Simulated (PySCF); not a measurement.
## Basis and Hamiltonian dependence of the excitation energy of Po²⁺

Po²⁺ [Xe] 4f14 5d10 6s2 6p2 (3P) → Po²⁺ [Xe] 4f14 5d10 6s2 6p1 7s1 (3P). Calculated with PySCF 2.14 from differences of total energies of unrestricted determinants, without spin-orbit coupling. Values in eV.

```json
{"basis": "def2-TZVPPD with the def2 core potential (60 electrons)", "Hamiltonian": "ECP", "functions": "59", "UHF": "11.696", "PBE": "11.371", "PBE0": "11.592", "MP2 (valence)": "11.674", "CCSD(T) (valence)": "11.636"}
{"basis": "aug-cc-pVTZ-DK3", "Hamiltonian": "spin-free X2C", "functions": "84", "UHF": "11.658", "PBE": "11.303", "PBE0": "11.529", "MP2 (valence)": "11.627", "CCSD(T) (valence)": "11.586"}
{"basis": "aug-cc-pVQZ-PP with one added diffuse shell each of s, p, d, f, g type with ECP60MDF", "Hamiltonian": "ECP", "functions": "117", "UHF": "11.610", "PBE": "11.257", "PBE0": "11.478", "MP2 (valence)": "11.603", "CCSD(T) (valence)": "n/a"}
{"basis": "aug-cc-pVQZ-DK3", "Hamiltonian": "spin-free X2C", "functions": "118", "UHF": "11.647", "PBE": "n/a", "PBE0": "n/a", "MP2 (valence)": "11.637", "CCSD(T) (valence)": "11.595"}
{"basis": "aug-cc-pwCVTZ-DK3", "Hamiltonian": "spin-free X2C", "functions": "125", "UHF": "11.642", "PBE": "11.289", "PBE0": "11.513", "MP2 (valence)": "11.618", "CCSD(T) (valence)": "11.581"}
```

Frozen in the all-electron rows: valence: [Xe] 4f14 5d10; with a core potential, the same shells as far as they lie outside it.

Spin-orbit coupling is strong in these open shells (close to jj coupling), so the scalar numbers refer to model states.
